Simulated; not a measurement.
All-electron atom: He II in 1s0.75 2p0.25 (fractional occupations, a model configuration).

Calculated with a radial shooting solver on a logarithmic mesh with Libxc functionals: scalar-relativistic Kohn-Sham, r2SCAN, spin-unpolarised, spherical densities, finite nucleus; meta-GGA in the generalised Kohn-Sham scheme; Gaussian nuclear charge, rms radius 1.6755 fm; without spin polarisation the odd electron is poorly described.

Energy parts (hartree):
total: -1.55645
kinetic: 1.54287
electron-nucleus: -3.15820
Hartree: 0.42285
exchange-correlation: -0.36398

Orbitals (lengths in bohr, moments of r in powers of bohr; <r^-3> diverges for s and p1/2; r(90%) holds 90 % of the orbital's charge):
orbital  occ.  eigenvalue (hartree)  <r^-3>   <r^2>  r(90%)
1s       0.75              -1.60086       -  0.7764    1.35
2p       0.25              -0.22620  0.1458   14.44    5.54

The highest occupied level is 2p at -6.155 eV. The electron density at the nucleus is 1.897 e/bohr^3 (large components only). Summed over all electrons, <r^2> = 4.193 bohr^2, which gives a Langevin (diamagnetic) susceptibility term of -3.32 x 10^-6 cm^3/mol.

Run on one thread of a shared host, so times are rough (Intel(R) Xeon(R) Platinum 8375C CPU @ 2.90GHz): 0.05 s of CPU time, 0.05 s wall, 18 iterations on 2189 mesh points.
